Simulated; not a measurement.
All-electron atom: Sb2+ in [Kr] 4d10 5s2 5p1.

All-electron calculation, Dirac Kohn-Sham, BLYP, spin-unpolarised, spherical densities, finite nucleus; open shells are shared between the two j in proportion to 2j + 1; Fermi nuclear charge, rms radius 4.6802 fm. Program: a radial shooting solver on a logarithmic mesh with Libxc functionals.

Energy parts (eV):
| part | energy |
|---|---|
| total | -176413.340 |
| kinetic | 186156.938 |
| electron-nucleus | -427459.888 |
| Hartree | 69535.743 |
| exchange-correlation | -4646.132 |

Orbitals (lengths in bohr, moments of r in powers of bohr; r(max) is where P^2 peaks; r(90%) holds 90 % of the orbital's charge):
| orbital | occ. | eigenvalue (eV) | r(90%) | r(max) | <r^2> | <r> |
|---|---|---|---|---|---|---|
| 1s1/2 | 2 | -30306.21 | 0.0511 | 0.01835 | 0.001094 | 0.02842 |
| 2s1/2 | 2 | -4625.977 | 0.189 | 0.1038 | 0.01767 | 0.1222 |
| 2p1/2 | 2 | -4329.521 | 0.169 | 0.07982 | 0.01311 | 0.1032 |
| 2p3/2 | 4 | -4077.580 | 0.177 | 0.08443 | 0.01441 | 0.1087 |
| 3s1/2 | 2 | -921.4706 | 0.486 | 0.3001 | 0.1249 | 0.3303 |
| 3p1/2 | 2 | -800.2437 | 0.483 | 0.2865 | 0.1197 | 0.3209 |
| 3p3/2 | 4 | -753.7669 | 0.499 | 0.2969 | 0.1281 | 0.3322 |
| 3d3/2 | 4 | -539.5206 | 0.478 | 0.2425 | 0.1092 | 0.3034 |
| 3d5/2 | 6 | -529.8596 | 0.483 | 0.2454 | 0.1117 | 0.3069 |
| 4s1/2 | 2 | -166.8627 | 1.14 | 0.7227 | 0.7070 | 0.7905 |
| 4p1/2 | 2 | -125.8473 | 1.22 | 0.7456 | 0.7905 | 0.8320 |
| 4p3/2 | 4 | -117.2203 | 1.26 | 0.7701 | 0.8471 | 0.8612 |
| 4d3/2 | 4 | -52.3508 | 1.57 | 0.8409 | 1.223 | 1.018 |
| 4d5/2 | 6 | -51.0973 | 1.59 | 0.8501 | 1.254 | 1.031 |
| 5s1/2 | 2 | -29.3852 | 3.03 | 1.842 | 4.918 | 2.090 |
| 5p1/2 | 0.333333 | -20.6769 | 3.59 | 2.115 | 6.777 | 2.447 |
| 5p3/2 | 0.666667 | -19.8005 | 3.71 | 2.192 | 7.246 | 2.531 |

The highest occupied level is 5p3/2 at -19.801 eV. For comparison, the ionisation energy in NIST's Atomic Spectra Database is 25.324 eV (measured). In exact Kohn-Sham theory the highest level is minus the ionisation energy, but local and semilocal functionals leave it too shallow, through self-interaction and a potential that decays too fast; potentials with the right tail come closer.

Beside tabulated values, note that spin-unpolarised runs miss the spin-polarisation part of the exchange energy of open shells.

Run time: the calculation behind this took 0.12 s of wall time on one thread (processor not recorded).
